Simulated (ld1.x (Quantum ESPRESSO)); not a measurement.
Pseudopotential generation for tantalum: ultrasoft, PBEsol, scalar-relativistic.

The input file (ld1.x (Quantum ESPRESSO) 7.5):

```
&input
   title='Ta', zed=73., rel=1, dft='PBESOL', iswitch=3,
   config='[Xe] 4f14 5d3 6s1 6p1',
   nld=3, rlderiv=2.75, eminld=-7.0, emaxld=5.0, deld=0.02
 /
 &inputp
   pseudotype=3, tm=.true., lloc=-2, rcloc=1.75,
   nlcc=.false.,
   which_augfun='PSQ', rmatch_augfun=1.35,
   file_pseudopw='Ta.UPF', file_wfcaegen='ae.wfc', file_wfcncgen='nc.wfc', file_beta='beta', file_chi='chi', file_wfcusgen='us.wfc'
 /
6
5S  1  0   2.00   0.00  1.40  1.75  0.0
6S  2  0   1.00   0.00  1.40  1.75  0.0
5P  2  1   6.00   0.00  2.35  2.55  0.0
6P  3  1   1.00   0.00  2.35  2.55  0.0
5D  3  2   3.00   0.00  1.80  2.40  0.0
5D  3  2   0.00   0.35  1.80  2.40  0.0
 &test
   configts(1)='5s2 5p6 5d3 6s1 6p1'
 /
```

Command:

```bash
ld1.x < Ta.in > Ta.out
```

Resulting log (shortened: banner, matrices, multipoles, cross overlaps and the repeated all-electron block are left out):

```
[... start of the log left out ...]
     s(4S/4S) =  1.000000  <r> =   0.4588  <r2> =    0.2377  r(max) =   0.4315
     s(4P/4P) =  1.000000  <r> =   0.4878  <r2> =    0.2708  r(max) =   0.4480
     s(3D/3D) =  1.000000  <r> =   0.1857  <r2> =    0.0404  r(max) =   0.1510
     s(5S/5S) =  1.000000  <r> =   1.0999  <r2> =    1.3605  r(max) =   0.9847
     s(5P/5P) =  1.000000  <r> =   1.2930  <r2> =    1.8992  r(max) =   1.1298
     s(4D/4D) =  1.000000  <r> =   0.5232  <r2> =    0.3175  r(max) =   0.4593
     s(4F/4F) =  1.000000  <r> =   0.6394  <r2> =    0.5209  r(max) =   0.4424
     s(5D/5D) =  1.000000  <r> =   2.1819  <r2> =    5.8260  r(max) =   1.5637
     s(6S/6S) =  1.000000  <r> =   3.2239  <r2> =   11.8320  r(max) =   2.7102
     s(6P/6P) =  1.000000  <r> =   4.6465  <r2> =   25.0464  r(max) =   3.7511

     ------------------------ End of All-electron run ------------------------

     --------------------- Generating US pseudopotential ---------------------

      Generating local potential from pseudized AE potential:
      Matching radius rcloc =   1.7500
      Enforcing V''(0)=0 (lloc=-2)

      Local pseudo, rcloc= 1.750 Estimated cut-off energy=    10.42 Ry
      Wfc-us  5S rcutus= 1.750  Estimated cut-off energy=    18.01 Ry
      Wfc-us  6S rcutus= 1.750  Estimated cut-off energy=    36.18 Ry
      Wfc-us  5P rcutus= 2.546  Estimated cut-off energy=    13.70 Ry
      Wfc-us  6P rcutus= 2.546  Estimated cut-off energy=    25.70 Ry
      Wfc-us  5D rcutus= 2.422  Estimated cut-off energy=    19.65 Ry
      Wfc-us  5D rcutus= 2.422  Estimated cut-off energy=    24.64 Ry

     Q pseudized with Bessel functions
     Expected ecutrho=     202.1054 due to l1=  2   l2=  2

 %%%%%%%%%%%%%%%%%%%%%%%%%%%%%%%%%%%%%%%%%%%%%%%%%%%%%%%%%%%%%%%%%%%%%%%%%%%%%%
     Error in routine chargeps (1):
     negative rho
 %%%%%%%%%%%%%%%%%%%%%%%%%%%%%%%%%%%%%%%%%%%%%%%%%%%%%%%%%%%%%%%%%%%%%%%%%%%%%%

     stopping ...
```

The run stopped because the spherical valence density built from the smooth waves and the augmentation charge turned negative at some radius.

The run took about 0.19 s on one core of a shared server CPU.
